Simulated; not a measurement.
Values are calculated unless marked as measured or tabulated.
Problem. Valence configurations of Ra II (all share [Rn]). Code: a radial shooting solver on a logarithmic mesh with Libxc functionals. Model: Dirac Kohn-Sham, BLYP, spin-unpolarised, spherical densities, finite nucleus; open shells are shared between the two j in proportion to 2j + 1; Fermi nuclear charge, rms radius 5.7211 fm. Order these by energy: 6d1; 5f0.5 7p0.5; 7s1; 5f1; 7p1.

Solution. From the lowest, in eV above it: 7s1 0.000; 6d1 1.723; 7p1 3.066; 5f0.5 7p0.5 4.275; 5f1 5.591. NIST lists [Rn] 7s1 as the ground configuration; this level of theory agrees among the configurations tried. The energies are those of spherical spin-averaged densities, not of single terms.

Timing: 5 timed runs behind this took 0.19 to 0.27 s of wall time each (median 0.21 s), on one thread (processor not recorded).
